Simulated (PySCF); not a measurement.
## Rn: ionisation energy

Rn [Rn] (1S) → Rn⁺ [Xe] 4f14 5d10 6s2 6p5 (2P), as a difference of total energies. Computed with PySCF 2.14 in aug-cc-pVTZ-DK3 (9s8p6d3f, 84 functions), with the spin-free X2C one-electron Hamiltonian (Gaussian nucleus). Correlated levels: valence: [Xe] 4f14 5d10 frozen. The calculations carry no spin-orbit coupling.

**Question.** Order these methods by the ionisation energy they give, lowest first.
A. PBE0
B. LDA
C. SCS-MP2 (valence)
D. UHF

**Answer.** D (10.769 eV), C (11.480 eV), A (11.676 eV), B (11.936 eV).

A first-order spin-orbit estimate (lowest level to lowest level, LS coupling) adds -1.123 eV.

Errors of the correlated levels include the incompleteness of this basis and the frozen core.

For comparison: 10.748 eV (measured; NIST Atomic Spectra Database, ionization energies).
